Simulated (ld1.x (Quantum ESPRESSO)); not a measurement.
Scattering properties, PAW potential for C (Z = 6)

ld1.x (Quantum ESPRESSO) 7.5 input, shortened:

```
&input
   title='C', zed=6., rel=0, dft='PBE', iswitch=3,
   config='[He] 2s2 2p2 3d-2'
 /
 &inputp
   pseudotype=3, lpaw=.true., tm=.true., lloc=-2, rcloc=0.80,
   nlcc=.false.,
   which_augfun='PSQ', rmatch_augfun_nc=.true.
 /
6
2S  1  0   2.00   0.00  0.70  0.95  0.0
2S  1  0   0.00  -0.05  0.70  0.95  0.0
2P  2  1   2.00   0.00  1.55  1.70  0.0
2P  2  1   0.00   1.25  1.55  1.70  0.0
3D  3  2  -2.00   0.05  1.25  1.65  0.0
3D  3  2  -2.00   1.95  1.25  1.65  0.0
 &test
   configts(1)='2s2 2p2'
 /
```

The phase is arctan(r·u′/u) with u = r·R(r), unwrapped; energies in Ry, scanned from -3 to 5 Ry. A pole is an energy at which the radial function vanishes at the test radius. The pseudo phase is shifted by a multiple of π to meet the all-electron one at the reference energy, and phase errors are pseudo minus all-electron; the curves can meet again beyond the range given. Levels narrower than the energy grid can be missing from the lists of poles.

Q: For each channel, where are the poles, and over which energies does the pseudopotential scatter like the atom?

A:

```tsv
channel	radius (bohr)	reference energy (Ry)	poles, all-electron	poles, pseudo	unbroken range about the reference energy with phases within 0.05 rad	phase error 1 Ry above the reference energy (rad)
s	1.85	-1.01	0.60	0.60	the whole range	+0.000
p	1.85	-0.39	1.00	1.00	the whole range	+0.000
d	1.85	0.05	none	-2.92	above -2.9	-0.000
```

The ghost test of this file was not conclusive. Its overlap operator is not positive definite in a basis up to 400 Ry (lowest eigenvalue d -15.34), so the file is unfit for use: the generalised eigenproblem breaks down once the basis is large enough, and its test numbers describe a broken file.

Phases in the d channel:

```csv
E (Ry),all-electron,pseudo
-3.00,1.304,4.450
-2.76,1.296,1.294
-2.52,1.287,1.287
-2.28,1.278,1.278
-2.04,1.268,1.268
-1.80,1.257,1.257
-1.56,1.245,1.245
-1.32,1.232,1.231
-1.08,1.216,1.216
-0.84,1.199,1.199
-0.60,1.179,1.179
-0.36,1.157,1.157
-0.12,1.131,1.131
0.12,1.100,1.100
0.36,1.063,1.063
0.60,1.019,1.019
0.84,0.964,0.964
1.08,0.894,0.894
1.32,0.805,0.805
1.56,0.688,0.688
1.80,0.531,0.531
2.04,0.325,0.325
2.28,0.065,0.065
2.52,-0.226,-0.226
2.76,-0.505,-0.505
3.00,-0.739,-0.739
3.24,-0.918,-0.918
3.48,-1.054,-1.054
3.72,-1.156,-1.156
3.96,-1.235,-1.236
4.20,-1.298,-1.298
4.44,-1.349,-1.349
4.68,-1.391,-1.391
4.92,-1.426,-1.426
```

Cost: the calculation behind this needed 1.3 s on one thread (processor not recorded).
